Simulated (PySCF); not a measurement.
Electron correlation in As(2+) (arsenic, charge +2)

[Ar] 3d10 4s1 4p2, high-spin 4P determinant (an excited configuration). Computed with PySCF 2.14 in def2-TZVPPD (7s5p5d1f, 54 functions), with the non-relativistic Hamiltonian (point nucleus). Frozen: [Ne]; 21 electrons correlated.

| level | correlation energy (mhartree) |
| --- | --- |
| CCSD | -209.73 |
| (T) | -4.41 |
| CCSD(T) | -214.14 |

Diagnostics: T1 = 0.0048, D1 = 0.0109, largest double amplitude 0.034.

Cost of the coupled-cluster step: roughly 14 core-seconds, for 21 correlated electrons.

This basis was not built for core-valence correlation, so the inner-shell part is incomplete.
